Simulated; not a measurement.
The numbers below are computed, except where a source is named.
Cf VI, 93 electrons, occupied as [Rn] 5f6 7s1 (not the ground configuration). Code: a radial shooting solver on a logarithmic mesh with Libxc functionals. Model: scalar-relativistic Kohn-Sham, r2SCAN, spin-polarised, spherical densities, finite nucleus; open shells are filled with parallel spins first (spin-orbit coupling, left out, can overturn this in heavy ions); meta-GGA in the generalised Kohn-Sham scheme; Fermi nuclear charge, rms radius 5.84 fm (estimated from 0.836 A^(1/3) + 0.57 fm).

Radial electron density D(r) = 4 pi r^2 rho(r):

```
   r/bohr * D(r) (the largest magnitude, 196, reaches the edge; | marks zero)
0.0006968 |     *
0.0009519 |       *
  0.00129 |           *
 0.001748 |               *
 0.002389 |                     *
 0.003237 |                            *
 0.004387 |                                  *
 0.005994 |                                      *
 0.008123 |                                       *
  0.01101 |                                     *
  0.01504 |                                  *
  0.02038 |                                     *
  0.02785 |                                               *
  0.03774 |                                                      *
  0.05115 |                                                 *
  0.06988 |                                           *
   0.0947 |                                                  *
   0.1283 |                                                 *
   0.1753 |                                  *
   0.2376 |                                     *
   0.3221 |                                 *
     0.44 |                *
   0.5963 |            *
   0.8081 |         *
    1.104 |    *
    1.496 |  *
    2.028 |*
     2.77 *
    3.755 *
    5.088 *
```

D(r) has 4 maxima, at r = 0.00750, 0.0387, 0.108, 0.264 bohr, and minima at 0.0155, 0.0682, 0.190 bohr, inside which lie 1.81, 10.77, 30.22 electrons.

Run time: the run behind this took 0.4 s of wall time on one thread (processor not recorded).
